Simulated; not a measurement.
Species: the arsenic ion As3+. Configuration: [Ne] 3s2 3p5 3d10 4s2 4f1 (not the ground configuration).

Calculated with a radial shooting solver on a logarithmic mesh with Libxc functionals: scalar-relativistic Kohn-Sham, exchange-only LDA, spin-polarised, spherical densities, finite nucleus; open shells are filled with parallel spins first; Fermi nuclear charge, rms radius 4.0968 fm.

Energy parts (eV):
| part | energy |
|---|---|
| total | -61138.823 |
| kinetic | 62352.811 |
| electron-nucleus | -146034.466 |
| Hartree | 24602.981 |
| exchange | -2060.149 |

Orbitals (lengths in bohr, moments of r in powers of bohr; <r^-3> diverges for s and p1/2):
[
 {"orbital": "1s up", "occ.": "1", "eigenvalue (eV)": "-11759.39", "<r^-3>": "-", "<r^2>": "0.002793", "<r^4>": "0.00002008"},
 {"orbital": "1s down", "occ.": "1", "eigenvalue (eV)": "-11758.56", "<r^-3>": "-", "<r^2>": "0.002793", "<r^4>": "0.00002008"},
 {"orbital": "2s up", "occ.": "1", "eigenvalue (eV)": "-1541.168", "<r^-3>": "-", "<r^2>": "0.04861", "<r^4>": "0.004090"},
 {"orbital": "2s down", "occ.": "1", "eigenvalue (eV)": "-1540.478", "<r^-3>": "-", "<r^2>": "0.04859", "<r^4>": "0.004086"},
 {"orbital": "2p up", "occ.": "3", "eigenvalue (eV)": "-1360.441", "<r^-3>": "1107", "<r^2>": "0.03848", "<r^4>": "0.002975"},
 {"orbital": "2p down", "occ.": "3", "eigenvalue (eV)": "-1359.547", "<r^-3>": "1107", "<r^2>": "0.03847", "<r^4>": "0.002973"},
 {"orbital": "3s up", "occ.": "1", "eigenvalue (eV)": "-243.5430", "<r^-3>": "-", "<r^2>": "0.4058", "<r^4>": "0.2620"},
 {"orbital": "3s down", "occ.": "1", "eigenvalue (eV)": "-241.6865", "<r^-3>": "-", "<r^2>": "0.4070", "<r^4>": "0.2640"},
 {"orbital": "3p up", "occ.": "3", "eigenvalue (eV)": "-187.2036", "<r^-3>": "158.0", "<r^2>": "0.4344", "<r^4>": "0.3200"},
 {"orbital": "3p down", "occ.": "2", "eigenvalue (eV)": "-185.3871", "<r^-3>": "157.5", "<r^2>": "0.4364", "<r^4>": "0.3236"},
 {"orbital": "3d up", "occ.": "5", "eigenvalue (eV)": "-93.7051", "<r^-3>": "18.13", "<r^2>": "0.5137", "<r^4>": "0.5678"},
 {"orbital": "3d down", "occ.": "5", "eigenvalue (eV)": "-92.1266", "<r^-3>": "18.05", "<r^2>": "0.5191", "<r^4>": "0.5821"},
 {"orbital": "4s up", "occ.": "1", "eigenvalue (eV)": "-52.5082", "<r^-3>": "-", "<r^2>": "3.047", "<r^4>": "13.97"},
 {"orbital": "4s down", "occ.": "1", "eigenvalue (eV)": "-51.9353", "<r^-3>": "-", "<r^2>": "3.008", "<r^4>": "13.49"},
 {"orbital": "4p up", "occ.": "0", "eigenvalue (eV)": "-39.7413", "<r^-3>": "18.31", "<r^2>": "3.956", "<r^4>": "24.12"},
 {"orbital": "4p down", "occ.": "0", "eigenvalue (eV)": "-39.0241", "<r^-3>": "18.89", "<r^2>": "3.843", "<r^4>": "22.46"},
 {"orbital": "4d up", "occ.": "0", "eigenvalue (eV)": "-22.5131", "<r^-3>": "1.397", "<r^2>": "7.653", "<r^4>": "92.99"},
 {"orbital": "4d down", "occ.": "0", "eigenvalue (eV)": "-21.1653", "<r^-3>": "1.588", "<r^2>": "7.035", "<r^4>": "78.55"},
 {"orbital": "4f up", "occ.": "1", "eigenvalue (eV)": "-11.7834", "<r^-3>": "0.03808", "<r^2>": "19.21", "<r^4>": "563.6"},
 {"orbital": "4f down", "occ.": "0", "eigenvalue (eV)": "-9.6675", "<r^-3>": "0.04265", "<r^2>": "19.68", "<r^4>": "642.5"},
 {"orbital": "5s up", "occ.": "0", "eigenvalue (eV)": "-20.6586", "<r^-3>": "-", "<r^2>": "14.62", "<r^4>": "297.0"},
 {"orbital": "5s down", "occ.": "0", "eigenvalue (eV)": "-18.4145", "<r^-3>": "-", "<r^2>": "14.32", "<r^4>": "290.5"},
 {"orbital": "5f up", "occ.": "0", "eigenvalue (eV)": "-6.6804", "<r^-3>": "0.02070", "<r^2>": "65.16", "<r^4>": "6112"},
 {"orbital": "5f down", "occ.": "0", "eigenvalue (eV)": "-5.7951", "<r^-3>": "0.01632", "<r^2>": "83.33", "<r^4>": "9849"}
]

The highest occupied level is 4f up at -11.783 eV. The configuration is held as typed, so some empty levels lie below it. The electron density at the nucleus is 3.586e+04 e/bohr^3 (large components only). The density falls to 0.001 e/bohr^3 at r = 4.44 bohr.

Run time: the run behind this took 0.22 s (wall time) on one thread (processor not recorded).
